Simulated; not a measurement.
Pb41+, 41 electrons, occupied as [Kr] 4d5. All-electron calculation, Dirac Kohn-Sham, exchange-only PBE, spin-unpolarised, spherical densities, finite nucleus; open shells fill j = l - 1/2 first; Fermi nuclear charge, rms radius 5.5012 fm. Program: a radial shooting solver on a logarithmic mesh with Libxc functionals.

Normalised radial functions P(r) = r R(r) (large component), r in bohr:

```
   r/bohr * 4d5/2 (the largest magnitude, 1.89, reaches the edge; | marks zero)
 0.001802                             *
  0.00229                             *
 0.002911                             *
 0.003701                             *
 0.004743                             *
 0.006029                             *
 0.007665                             *
 0.009744                             *
  0.01239                             *
  0.01575                             |*
  0.02002                             |*
  0.02545                             | *
  0.03235                             |   *
  0.04113                             |     *
  0.05228                             |        *
  0.06646                             |            *
  0.08449                             |               *
   0.1074                             |                *
   0.1365                             |            *
   0.1736                             |   *
   0.2224                   *         |
   0.2828       *                     |
   0.3595  *                          |
    0.457       *                     |
   0.5809                 *           |
   0.7385                         *   |
   0.9388                            *|
    1.193                             *
```

4d5/2: eigenvalue -1974.6 eV, 1 radial node at r = 0.187 bohr, <r> = 0.370 bohr, 90 % of the charge inside 0.538 bohr.

Timing: the run behind this took 0.09 s (wall time) on one thread (processor not recorded).
